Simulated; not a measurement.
`[SH][Zn][Cl]` + CH₃SH → `C[S][Zn][SH]` + HCl  (ligand exchange at a Zn–Cl bond)

Calculated with an electronic-structure code (gas phase, PBE0-D4/def2-TZVP geometries, no zero-point term in ΔE). CCSD(T)/CBS is the MP2 limit (def2-TZVPP, def2-QZVPP) plus CCSD(T) − MP2 in def2-TZVPP, frozen cores. This one scheme is used for every species. Functionals use def2-TZVPP. Scalar relativity is left out up to krypton. One conformer a species, not always the lowest.

CCSD(T)/CBS gives +49.4 kJ/mol.

Question: Another level gave +52.6 kJ/mol. Which?
A. ωB97X-V/def2-TZVPP
B. r2SCAN-D4/def2-TZVPP
C. HF/def2-TZVPP
D. PBE/def2-TZVPP

Answer: A. ωB97X-V 52.6, PBE 42.6, r2SCAN-D4 46.6, HF/def2-TZVPP 71.4 kJ/mol.

Largest T1 diagnostic among the species: 0.014.

From PBE to PBE0 (25 % exact exchange), in def2-TZVPP and without D4, ΔE moves by +6.1 kJ/mol. The D4 term adds −4.1 kJ/mol with B3LYP and −2.4 kJ/mol with PBE0; it sums over pairs of atoms, weighted by their polarisabilities, and B3LYP, whose exchange is more repulsive, gets the larger term.

B3LYP here is the variant with VWN-RPA as its local correlation; programs differ in this.

CCSD(T)/CBS has its own doubt, a few kJ/mol, so smaller differences from it don't rank the levels.

Wall times of runs on species here (2 to 8 atoms): PBE0-D4/def2-TZVPP single point (4 runs), 0.2 to 2.9 s each; PBE0-D4/def2-TZVP vibrational analysis (4 runs), 1.5 to 87 s each. They ran on 2 to 4 threads of Arm Neoverse V2 or Intel Xeon 6975P-C (where recorded). Some hosts were shared with other jobs. The program was a development build.
